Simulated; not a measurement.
cis-TiMe2(acac)2 (C12H20O4Ti), relaxed as a singlet with RKS PBE-D4/def2-SVP, starting from the GFN2-xTB geometry. Force threshold 0.03 eV/Å.

The relaxation made no stability test and no search for a lower SCF solution.

Start:

```xyz
37

Ti    1.417    0.014    0.150
C     2.861    1.199   -0.787
H     3.551    1.653   -0.067
H     2.373    2.014   -1.336
H     3.462    0.629   -1.506
C     2.686   -1.131    1.352
H     3.111   -0.550    2.179
H     3.521   -1.555    0.782
H     2.127   -1.968    1.790
O    -0.256    0.987   -0.991
C    -1.008    0.365   -1.767
C    -2.287    1.035   -2.233
C    -0.754   -0.933   -2.268
C     0.387   -1.651   -1.945
C     0.581   -3.038   -2.517
O     1.311   -1.215   -1.185
H    -3.143    0.395   -2.029
H    -2.411    1.987   -1.723
H    -2.240    1.207   -3.307
H    -1.482   -1.375   -2.931
H    -0.021   -3.197   -3.406
H     0.297   -3.767   -1.759
H     1.635   -3.187   -2.745
O     1.019    1.235    1.435
C    -0.052    1.652    1.984
C    -0.011    3.045    2.571
C    -1.220    0.909    2.068
C    -1.335   -0.396    1.535
C    -2.669   -1.093    1.727
O    -0.423   -1.003    0.939
H    -0.788    3.194    3.315
H     0.969    3.221    3.011
H    -0.149    3.765    1.764
H    -2.079    1.337    2.561
H    -3.475   -0.476    1.337
H    -2.849   -1.256    2.788
H    -2.660   -2.052    1.214
```

| step | energy (eV) | largest force component (eV/Å) | SCF passes |
| --- | --- | --- | --- |
| 1 | -44028.5004 | 1.685 | 37 |
| 2 | -44028.9814 | 0.546 | 27 |
| 3 | -44029.0525 | 0.193 | 24 |
| 4 | -44029.0678 | 0.174 | 23 |
| 5 | -44029.0802 | 0.166 | 24 |
| 6 | -44029.0895 | 0.132 | 23 |
| 7 | -44029.0939 | 0.076 | 24 |
| 8 | -44029.0976 | 0.062 | 24 |
| 9 | -44029.0997 | 0.078 | 24 |
| 10 | -44029.1015 | 0.052 | 24 |
| 11 | -44029.1027 | 0.071 | 24 |
| 13 | -44029.1059 | 0.114 | 25 |
| 15 | -44029.1121 | 0.122 | 27 |
| 17 | -44029.1184 | 0.213 | 27 |
| 19 | -44029.1284 | 0.080 | 24 |
| 21 | -44029.1341 | 0.132 | 24 |
| 23 | -44029.1383 | 0.113 | 24 |
| 25 | -44029.1408 | 0.165 | 24 |
| 27 | -44029.1436 | 0.103 | 24 |
| 29 | -44029.1460 | 0.117 | 25 |
| 31 | -44029.1477 | 0.076 | 24 |
| 33 | -44029.1484 | 0.028 | 25 |
| 34 | -44029.1486 | 0.020 | 25 |

Force components are those of the run's own axes.

End:

```xyz
37

Ti    1.310   -0.157    0.267
C     2.449    1.267   -0.783
H     3.329    1.475   -0.137
H     1.907    2.207   -0.998
H     2.777    0.790   -1.732
C     2.820   -1.103    1.363
H     3.237   -0.424    2.137
H     3.634   -1.423    0.678
H     2.400   -2.006    1.859
O    -0.288    0.805   -1.033
C    -0.955    0.272   -1.955
C    -2.040    1.100   -2.617
C    -0.732   -1.065   -2.440
C     0.309   -1.878   -2.000
C     0.554   -3.242   -2.588
O     1.146   -1.524   -1.066
H    -2.937    0.493   -2.848
H    -2.310    1.950   -1.964
H    -1.661    1.505   -3.579
H    -1.378   -1.441   -3.245
H    -0.170   -3.499   -3.382
H     0.504   -4.004   -1.782
H     1.584   -3.288   -2.999
O     0.968    1.340    1.555
C    -0.093    1.793    2.115
C     0.040    3.138    2.784
C    -1.309    1.079    2.160
C    -1.396   -0.249    1.689
C    -2.623   -1.086    1.951
O    -0.447   -0.827    1.052
H    -0.884    3.456    3.299
H     0.879    3.106    3.509
H     0.314    3.894    2.019
H    -2.165    1.517    2.689
H    -3.426   -0.521    2.460
H    -2.344   -1.961    2.573
H    -3.002   -1.489    0.990
```

By distances, no bond broke or formed. The bond that changes most is Ti1–O30, from 2.25 to 2.04 Å (atoms count from 1).

The force fell under the threshold at step 30, but the optimiser went on. No frequencies were taken in this run, so the end may be a saddle point.

It took 1.9 min on 2 threads of AMD EPYC 7R13 on a shared host and a share (18 GiB) of an NVIDIA H100 80GB HBM3, peak host memory 1 GiB.
